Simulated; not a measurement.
Species: Bi3+. Configuration: [Hg]. All-electron calculation, Dirac Kohn-Sham, PBE, spin-unpolarised, spherical densities, finite nucleus; Fermi nuclear charge, rms radius 5.5211 fm. Program: a radial shooting solver on a logarithmic mesh with Libxc functionals.

Spin-orbit splittings of the eigenvalues, e(l+1/2) - e(l-1/2), with zeta = 2 splitting/(2l+1) and mean radii in bohr:

\begin{tabular}{lrrrrr}
shell & occ. & splitting (eV) & zeta (eV) & <r> j=l-1/2 & <r> j=l+1/2 \\ \hline
2p & 6 & 2319 & 1546 & 0.05388 & 0.06293 \\
3p & 6 & 519.3 & 346.2 & 0.1615 & 0.1780 \\
3d & 10 & 110.1 & 44.05 & 0.1545 & 0.1595 \\
4p & 6 & 128.0 & 85.32 & 0.3777 & 0.4124 \\
4d & 10 & 23.89 & 9.557 & 0.4161 & 0.4271 \\
4f & 14 & 5.492 & 1.569 & 0.4380 & 0.4441 \\
5p & 6 & 24.65 & 16.44 & 0.8852 & 0.9742 \\
5d & 10 & 3.052 & 1.221 & 1.196 & 1.236 \\
\end{tabular}

The run behind this took 0.22 s of wall time on one thread (processor not recorded).
